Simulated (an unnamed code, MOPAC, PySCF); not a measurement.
Molecule: C3H7O, charge 1, multiplicity 1. SMILES: CCC=[OH+]
Geometry from a B3LYP-D3(BJ)/def2-TZVP (unnamed code) optimisation:
```xyz
11

C     -1.5399     0.0392     0.0917
C     -0.3619    -0.3754    -0.7785
C      0.9653    -0.1160    -0.2478
O      1.2076     0.4210     0.8677
H     -1.5489    -0.4931     1.0457
H     -1.5540     1.1166     0.2719
H     -2.4705    -0.2075    -0.4151
H     -0.3706     0.0957    -1.7763
H     -0.3656    -1.4490    -1.0337
H      1.8656    -0.3796    -0.8022
H      0.4018     0.6622     1.3748
```
Charge +1, spin multiplicity 1.

Unscaled harmonic wavenumbers (cm⁻¹) in rising order, each level at the stationary point that it reaches from this structure (no distance between atoms moves by over 0.3 Å); the order of modes can differ between levels, and a negative number is imaginary. B3LYP-D3(BJ)/def2-TZVP (PySCF, at the structure above): 160, 241, 250, 563, 633, 829, 876, 1012, 1013, 1096, 1140, 1238, 1262, 1346, 1390, 1430, 1458, 1499, 1506, 1616, 2973, 2975, 3038, 3100, 3137, 3155, 3564.

AM1 (MOPAC): 137, 191, 305, 616, 629, 832, 970, 1011, 1109, 1112, 1153, 1209, 1248, 1282, 1365, 1383, 1397, 1423, 1511, 1776, 2898, 2994, 3032, 3037, 3054, 3142, 3188. Zero-point energy 60.0 against 60.8 kcal/mol; where all levels lie over 400 cm⁻¹, the wavenumbers are on average 1.001 times those of B3LYP-D3(BJ)/def2-TZVP.

PM3 (MOPAC): 149, 205, 311, 613, 618, 823, 942, 950, 1025, 1040, 1092, 1094, 1149, 1275, 1328, 1370, 1385, 1412, 1430, 1709, 2853, 2949, 2963, 3059, 3075, 3169, 3688. Zero-point energy 59.6 against 60.8 kcal/mol; where all levels lie over 400 cm⁻¹, the wavenumbers are on average 0.978 times those of B3LYP-D3(BJ)/def2-TZVP.

HF/3-21G (unnamed code): 153, 262, 279, 661, 662, 869, 909, 1066, 1111, 1181, 1273, 1282, 1422, 1490, 1519, 1550, 1595, 1661, 1676, 1704, 3165, 3191, 3203, 3268, 3299, 3362, 3729. Zero-point energy 65.1 against 60.8 kcal/mol; where all levels lie over 400 cm⁻¹, the wavenumbers are on average 1.078 times those of B3LYP-D3(BJ)/def2-TZVP.

B3LYP/6-31G* (unnamed code): 163, 238, 250, 573, 630, 835, 874, 1015, 1023, 1100, 1145, 1248, 1271, 1377, 1403, 1449, 1470, 1523, 1535, 1635, 2992, 3003, 3058, 3126, 3161, 3197, 3536. Zero-point energy 61.2 against 60.8 kcal/mol; where all levels lie over 400 cm⁻¹, the wavenumbers are on average 1.008 times those of B3LYP-D3(BJ)/def2-TZVP.
